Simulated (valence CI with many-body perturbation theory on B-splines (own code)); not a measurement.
Results of a calculation; reference values are marked as such.
## From CI to CI+MBPT in Fl XI

Method: relativistic CI+MBPT: four valence electrons over a frozen Dirac-Fock core [Rn] 5f14, a basis of 9 s, 9 p, 10 d, 8 f, 5 g, 3 h, 1 i functions for each j, with the one-electron correlation potential Σ1, the two-electron term Σ2, the three-electron term Σ3, Breit, model QED; selected CI, second order for the rest, scaled by the run's own slope (own B-spline code, finite nucleus).

No measured levels were compared; by estimate terms of the open shell hold to 2 to 4 % of their energy, and close levels can change places. Core correlation moves these levels by up to 15000 cm⁻¹, and in measured spectra 5 to 20 % of such shifts remained as error; rates that hang on mixing are uncertain with them. The start configuration was taken from a lighter ion of the sequence.

Each rung adds one term. CI alone is the Dirac-Coulomb CI over the frozen core; QED comes last and gives the full result, which names the levels. Energies are above (6d3/2^4) J=0 on the same rung, in cm⁻¹.

Levels are named by their leading jj configuration (3d3/2^4 stands for four electrons in 3d with j = 3/2), which in mixed levels can hold well under half, so a name can repeat and another be missing. Letters in brackets count levels of one name in rising energy.

```tsv
Level	CI alone
(6d3/2^3 6d5/2) J=1	35628
(6d3/2^3 6d5/2) J=2	49264
(6d3/2^3 6d5/2) J=4	49772
(6d3/2^3 6d5/2) J=3	53758
(6d3/2^2 6d5/2^2) J=0 [a]	80728
(6d3/2^2 6d5/2^2) J=2 [a]	82386
(6d3/2^2 6d5/2^2) J=4 [a]	84798
(6d3/2^2 6d5/2^2) J=3 [a]	86280
(6d3/2^2 6d5/2^2) J=5	91840
(6d3/2^2 6d5/2^2) J=1	92564
(6d3/2^2 6d5/2^2) J=6	95837
(6d3/2^2 6d5/2^2) J=3 [b]	98936
(6d3/2^2 6d5/2^2) J=2 [b]	99080
(6d3/2^2 6d5/2^2) J=4 [b]	99939
(6d3/2^2 6d5/2^2) J=2 [c]	110953
(6d3/2^2 6d5/2^2) J=4 [c]	117125
```

Question: What do these energies become with core correlation, Breit and QED?

Answer: (6d3/2^3 6d5/2) J=1 38269 (+2641); (6d3/2^3 6d5/2) J=2 52099 (+2835); (6d3/2^3 6d5/2) J=4 52336 (+2563); (6d3/2^3 6d5/2) J=3 56403 (+2646); (6d3/2^2 6d5/2^2) J=0 [a] 86838 (+6111); (6d3/2^2 6d5/2^2) J=2 [a] 87860 (+5474); (6d3/2^2 6d5/2^2) J=4 [a] 90274 (+5475); (6d3/2^2 6d5/2^2) J=3 [a] 91458 (+5177); (6d3/2^2 6d5/2^2) J=5 96929 (+5089); (6d3/2^2 6d5/2^2) J=1 98687 (+6123); (6d3/2^2 6d5/2^2) J=6 100962 (+5125); (6d3/2^2 6d5/2^2) J=3 [b] 104229 (+5293); (6d3/2^2 6d5/2^2) J=2 [b] 104783 (+5704); (6d3/2^2 6d5/2^2) J=4 [b] 105400 (+5461); (6d3/2^2 6d5/2^2) J=2 [c] 117863 (+6910); (6d3/2^2 6d5/2^2) J=4 [c] 122574 (+5449).

Question: How does the ionisation energy move along the ladder, and which term matters most?

Answer: CI alone 158.13, + Σ1 160.14, + Σ2 161.21, + Σ3 161.19, + Breit 161.10, + QED 161.13 eV. The largest step is Σ1, 2.01 eV.

Timing: the calculation behind this took 5.8 min (wall time) on one thread of Intel Xeon at 2.3 GHz. The host was shared with other jobs, which can slow a run.
